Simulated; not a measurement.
Nudged elastic band run: H$_{6}$N$_{3}$Y

Input file:

```yaml
crystal:
  periodic: [false, false, false]
  atoms:
    - { symbol: "N", position_ang: [-1.697339, 0.910854, -1.023265] }
    - { symbol: "Y", position_ang: [-0.000104, -0.000403, 0.001334] }
    - { symbol: "N", position_ang: [0.520553, -2.082459, -0.392446] }
    - { symbol: "N", position_ang: [1.17699, 1.171401, 1.416468] }
    - { symbol: H, position_ang: [-2.310716, 0.476171, -1.694651] }
    - { symbol: H, position_ang: [-2.034375, 1.85582, -0.926485] }
    - { symbol: H, position_ang: [1.276861, -2.611252, 0.012869] }
    - { symbol: H, position_ang: [0.05506, -2.720009, -1.019181] }
    - { symbol: H, position_ang: [1.977928, 0.865664, 1.946517] }
    - { symbol: H, position_ang: [1.035133, 2.134202, 1.678841] }
basis:
  gaussian: { orbitals: def2-SVP }
hamiltonian:
  xc: hf
neb:
  order_check: false
  images: 5
  f_tol: 0.05
  max_iterations: 60
  initial_path: idpp
  final_atoms:
    - { symbol: "N", position_ang: [-1.69756647, 0.91144281, -1.02387596] }
    - { symbol: "Y", position_ang: [0.00110627, 0.00054193, -0.00130302] }
    - { symbol: "N", position_ang: [0.52093329, -2.08215852, -0.39250655] }
    - { symbol: "N", position_ang: [1.17708689, 1.17093442, 1.41582982] }
    - { symbol: H, position_ang: [-2.31184526, 0.47702367, -1.69465853] }
    - { symbol: H, position_ang: [-2.03512115, 1.85610223, -0.92572473] }
    - { symbol: H, position_ang: [1.27719445, -2.61010503, 0.01408373] }
    - { symbol: H, position_ang: [0.05550185, -2.72113903, -1.01783421] }
    - { symbol: H, position_ang: [1.03538039, 2.13333169, 1.67973008] }
    - { symbol: H, position_ang: [1.97732076, 0.86401483, 1.94626038] }
```

Run as:

```bash
$ dft run input.yaml --threads 1 --pin off --max-ram 2048MiB --backend cpu --events-out ev --progress --plain --runs-dir out
```

Output, in part (warnings, iteration lines, the closing report on the highest movable image, with atoms numbered from 0):

```
NEB end point (image 0): max|allowed force component| = 7.302e-4 eV/Å (the criterion of neb.relax_end_points is 1.000e-2)
NEB end point (image 6): max|allowed force component| = 1.623e-3 eV/Å (the criterion of neb.relax_end_points is 1.000e-2)
NEB iter   1: max|band force component| = 1.419e-1 eV/Å  barrier→ = 0.1653 eV  barrier← = 0.1653 eV  CI = image 3  Δτ_max = 0.0978 Å  (254 SCF iters)
NEB iter   2: max|band force component| = 2.240e-1 eV/Å  barrier→ = 0.1555 eV  barrier← = 0.1555 eV  CI = image 3  Δτ_max = 0.0486 Å  (160 SCF iters)
NEB iter   3: max|band force component| = 1.626e-1 eV/Å  barrier→ = 0.1527 eV  barrier← = 0.1527 eV  CI = image 3  Δτ_max = 0.0479 Å  (160 SCF iters)
NEB iter   4: max|band force component| = 1.479e-1 eV/Å  barrier→ = 0.1496 eV  barrier← = 0.1496 eV  CI = image 3  Δτ_max = 0.0262 Å  (166 SCF iters)
NEB iter   5: max|band force component| = 1.102e-1 eV/Å  barrier→ = 0.1483 eV  barrier← = 0.1483 eV  CI = image 3  Δτ_max = 0.0212 Å  (165 SCF iters)
NEB iter   6: max|band force component| = 7.143e-2 eV/Å  barrier→ = 0.1478 eV  barrier← = 0.1478 eV  CI = image 3  Δτ_max = 0.0228 Å  (142 SCF iters)
NEB iter   7: max|band force component| = 3.802e-2 eV/Å  barrier→ = 0.1475 eV  barrier← = 0.1475 eV  CI = image 3  Δτ_max = 0.0000 Å  (328 SCF iters)
Total energy: -5569.95317627 eV, -204.6920037781 hartree
Atom 0 at    -2.095970     0.484165    -0.283730 Å, force    -0.005323     0.008133     0.014836 eV/Å
Atom 1 at     0.006490    -0.003539     0.029654 Å, force     0.003512     0.008720    -0.009256 eV/Å
Atom 2 at     0.863689    -1.605656    -1.176514 Å, force     0.013467    -0.004743     0.009407 eV/Å
Atom 3 at     1.235279     1.120986     1.470956 Å, force     0.011149     0.028130    -0.028527 eV/Å
Atom 4 at    -2.732589     0.034081    -0.922503 Å, force    -0.003105     0.000316    -0.004020 eV/Å
Atom 5 at    -2.634504     1.203377     0.172376 Å, force    -0.000643    -0.004738    -0.003154 eV/Å
Atom 6 at     1.814857    -1.938127    -1.170142 Å, force    -0.005201    -0.002031    -0.002052 eV/Å
Atom 7 at     0.385424    -2.167916    -1.862818 Å, force     0.000191    -0.001897    -0.005084 eV/Å
Atom 8 at     1.384581     0.916044     2.445994 Å, force     0.002289    -0.007407     0.024833 eV/Å
Atom 9 at     1.772734     1.956576     1.296727 Å, force    -0.016336    -0.024484     0.003015 eV/Å
Dipole moment:    -0.023212    -0.030029    -0.006405 e Å
```

The forces met the threshold. A vibrational analysis at the climbing image gives one clearly imaginary mode, 256i cm⁻¹: a first-order saddle point.

Final band (atoms are numbered from 1 in the order of the input):

```
image  path coordinate (Å)  energy (kJ/mol)  dihedral N1–Y2–N4–H9 (°)
    0                 0.00              0.0                      -180
    1                 0.58              3.4                       151
    2                 1.16             10.5                       121
    3                 1.74             14.2                        91
    4                 2.31             10.5                        60
    5                 2.89              3.4                        30
    6                 3.47              0.0                         0
```

Run time: 89 s on 1 thread of Arm Neoverse V2, on a shared host, peak memory 0.2 GiB.
